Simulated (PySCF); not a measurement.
Isomers of C6H3N, one conformer each; single-point electronic energies without zero-point terms and without any empirical dispersion term.

Level: B3LYP/def2-SVPD in PySCF, non-relativistic, each on one gas-phase PBE0-D3(BJ)/def2-SVP geometry that isn't relaxed in the solvent. The solvent is an IEF-PCM continuum (van der Waals radii × 1.2). The model holds no explicit solvent molecules, cavitation or dispersion.

```tsv
isomer	relative energy, gas (kJ/mol)	dipole (D)
`C(#CC#N)C=C=C`	0.0	5.72
`C#CCC#CC#N`	44.4	4.85
```

Question: How do the relative energies look in cyclohexane (ε = 2.017)?

Answer: 
| isomer | relative energy, solvent (kJ/mol) | E(solvent) − E(gas) (kJ/mol) | dipole in solvent (D) |
| --- | --- | --- | --- |
| `C(#CC#N)C=C=C` | 0.0 | -9.9 | 6.60 |
| `C#CCC#CC#N` | 42.4 | -11.9 | 5.50 |

The order is unchanged. `C#CCC#CC#N` gains most from the continuum, while `C(#CC#N)C=C=C` has the largest gas-phase dipole. The gains span 2.0 kJ/mol, the gas-phase energies 44.4 kJ/mol.

Cost: 4 timed runs behind this (TDDFT B3LYP/def2-SVPD; inputs of 10 atoms) took 11 to 24 s of wall time each, on one thread of Arm Neoverse V2 (where recorded). Some hosts were shared with other jobs.
